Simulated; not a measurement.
**Two structures, one formula**

The two ends of one reaction step of CCl4F3Si, doublet (PBE0-D4/def2-TZVP).

A:

Cl1  (0.145, -0.009, 0.884)
Si2  (-0.423, 0.060, -2.684)
Cl3  (-0.217, -1.832, -3.421)
Cl4  (-2.313, 0.737, -3.048)
Cl5  (0.934, 1.296, -3.574)
C6  (0.416, -0.054, 2.624)
F7  (1.360, -0.932, 2.914)
F8  (-0.695, -0.401, 3.248)
F9  (0.794, 1.136, 3.056)
(Å)

B:

```
9
angstrom
Cl -0.0846 0.0221 -0.5687
Si -0.4065 0.0542 -2.5662
Cl -0.2027 -1.8143 -3.3090
Cl -2.2761 0.7279 -2.9340
Cl 0.9391 1.2810 -3.4432
C 0.4625 -0.0597 2.9142
F 1.4046 -0.9447 3.1412
F -0.6700 -0.4091 3.4778
F 0.8335 1.1426 3.2876
```

Program: an electronic-structure code. Basis: def2-TZVPP. Cores are frozen in the correlated methods; orbitals are unrestricted. B3LYP uses VWN-RPA correlation.

(1) Which structure is lower at CCSD(T), and by how much? (An estimate is asked for; the value comes from the calculation.)

No T1 diagnostic of these runs exceeds 0.012. ⟨S²⟩ of the unrestricted Hartree–Fock references: 0.75 to 0.76 (a pure state has 0.75).

## Answers

(1) The calculation gives: B, by 22.66 kcal/mol (electronic energy, against the other). By their contacts, A is a complex of CClF₃ ([F][C]([F])([F])[Cl]) + SiCl₃ ([Cl][Si]([Cl])[Cl]) and B is a complex of SiCl₄ ([Cl][Si]([Cl])([Cl])[Cl]) + CF₃ ([F][C]([F])[F]).

All methods give the same order:

| method | E(B) − E(A) (kcal/mol) |
| --- | --- |
| SPW92 | -14.40 |
| PBE-D4 | -18.23 |
| BLYP-D4 | -19.70 |
| r2SCAN-D4 | -21.58 |
| B97M-V | -21.63 |
| PBE0-D4 | -21.17 |
| B3LYP-D4 | -21.73 |
| r2SCAN0-D4 | -23.46 |
| BHLYP-D4 | -25.22 |
| CAM-B3LYP-D4 | -22.53 |
| wB97X-V | -23.07 |
| wB97M-V | -22.39 |
| B2PLYP | -22.65 |
| PBE-QIDH | -23.62 |
| RPA on PBE | -21.11 |
| HF | -29.91 |
| MP2 | -23.82 |
| CCSD | -23.70 |
| CCSD(T) | -22.66 |

Labels in which every atom is bracketed show which atoms are joined, not bond orders.

For scale, one of the runs: CCSD(T)/def2-TZVPP, 334 basis functions, launched by `dft run in.yaml --threads 4 --pin off --events-out ev --progress --plain --max-ram 66560MiB --backend cuda --devices 0, --max-vram 37GiB`. Hardware: 4 CPU threads of an AMD EPYC 7R13 and a share of one NVIDIA H100, shared host. Wall time 74 s; peak host memory 0.92 GiB.
